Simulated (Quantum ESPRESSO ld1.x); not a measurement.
The numbers below are computed, except where a source is named.
All-electron atom: Pu58+ in [Kr]. Code: ld1.x of Quantum ESPRESSO 7.5. Model: scalar-relativistic Kohn-Sham, LDA (Slater exchange, Perdew-Wang correlation), spin-polarised, spherical densities, point nucleus.

Radial electron density D(r) = 4 pi r^2 rho(r):

r (bohr),D(r) (e/bohr)
0.001967,55.48
0.002218,62.93
0.0025,70.94
0.002797,78.85
0.003153,87.64
0.003555,96.58
0.004009,105.4
0.00452,113.8
0.005055,121.0
0.0057,127.5
0.006427,132.6
0.007246,135.8
0.00817,136.9
0.009138,136.1
0.0103,133.5
0.01162,129.6
0.0131,125.2
0.01477,121.7
0.01652,120.2
0.01862,121.9
0.021,127.6
0.02368,137.5
0.02669,150.6
0.0301,164.5
0.03367,175.8
0.03796,182.8
0.0428,182.4
0.04825,174.0
0.05441,160.2
0.06085,146.5
0.06861,136.4
0.07736,135.3
0.08722,143.7
0.09834,156.6
0.11,165.2
0.124,162.9
0.1398,145.4
0.1577,116.7
0.1778,86.37
0.1988,65.00
0.2242,53.04
0.2528,48.90
0.285,45.45
0.3213,37.83
0.3623,26.42
0.4052,15.67
0.4569,7.177
0.5152,2.560
0.5808,0.6944
0.6549,0.1394
0.7325,0.02307
0.8259,0.002351
0.9312,0.0001589

D(r) has 3 maxima, at r = 0.00824, 0.0401, 0.114 bohr, and minima at 0.0167, 0.0737 bohr, inside which lie 1.83, 10.73 electrons.

The calculation behind this needed 0.76 s of wall time on one thread of Intel Xeon at 2.6 GHz. The host was shared with other jobs.
